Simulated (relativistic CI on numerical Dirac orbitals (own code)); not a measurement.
Bk LXXIX: q coefficients and field-shift factors

Computed by Dirac-Coulomb-Breit CI, separate exchange-only KLI orbitals for each configuration, derivatives by finite differences, unscaled Slater integrals, QED left out (own radial code, finite nucleus).

Configurations in the expansion (outside the closed core [Ne]): 3s²3p⁶3d, 3s²3p⁵3d², 3s²3p⁴3d³, 3s3p⁶3d², 3p⁶3d³, 3s3p⁵3d³, 3s²3p⁶4s, 3s²3p⁶4p. Levels of other configurations are missing.

With x = (α/α₀)² − 1 an excitation energy changes as ω = ω₀ + qx; K = 2q/ω₀ is the relative enhancement. Terms are leading LS components, so labels can repeat. The field-shift factor is F = δν/δ⟨r²⟩ for the transition from the lowest level.

Lowest level 3s²3p⁶3d ²D3/2.

```
            Level  ω₀ (cm⁻¹)   q (cm⁻¹)  F (GHz/fm²)
   3s²3p⁶3d ²D5/2    2188338   2.27e+06          211
 3s²3p⁵3d² ⁴D°3/2    3007250     301900          140
 3s²3p⁵3d² ⁴D°1/2    3060940     332400          143
 3s²3p⁵3d² ⁴F°5/2    3088827     295900          146
 3s²3p⁵3d² ²G°7/2    3101322     274100          149
 3s²3p⁵3d² ²P°3/2    3395073     333800          152
 3s²3p⁵3d² ⁴D°5/2    5118574  2.557e+06          353
 3s²3p⁵3d² ⁴G°9/2    5161827  2.526e+06          373
 3s²3p⁵3d² ⁴F°7/2    5208114  2.547e+06          368
 3s²3p⁵3d² ⁴D°3/2    5256256  2.568e+06          349
 3s²3p⁵3d² ⁴P°5/2    5273349  2.554e+06          358
3s²3p⁵3d² ²H°11/2    5281931  2.507e+06          378
 3s²3p⁵3d² ²G°7/2    5299001  2.538e+06          357
 3s²3p⁵3d² ²S°1/2    5381983  2.569e+06          345
 3s²3p⁵3d² ²F°7/2    5430993  2.553e+06          357
 3s²3p⁵3d² ⁴D°5/2    5453003  2.566e+06          360
 3s²3p⁵3d² ²G°9/2    5482906  2.539e+06          361
 3s²3p⁵3d² ⁴S°3/2    5498368  2.584e+06          354
 3s²3p⁵3d² ²D°3/2    5714391    2.6e+06          337
 3s²3p⁵3d² ²F°5/2    5779902  2.566e+06          368
 3s²3p⁵3d² ²P°1/2    5844883  2.568e+06          365
  3s²3p⁴3d³ ²D3/2    6157312     633800          345
  3s²3p⁴3d³ ⁴P1/2    6210736     671800          341
```

At this charge energies of transitions that change n are usually good to better than 1 %, and those within a shell (Δn = 0) to a few per cent.

**Question.** Which transition from the lowest level has the largest |K|?

**Answer.** 3s²3p⁶3d ²D5/2 at 2188338 cm⁻¹, K = 2.07.
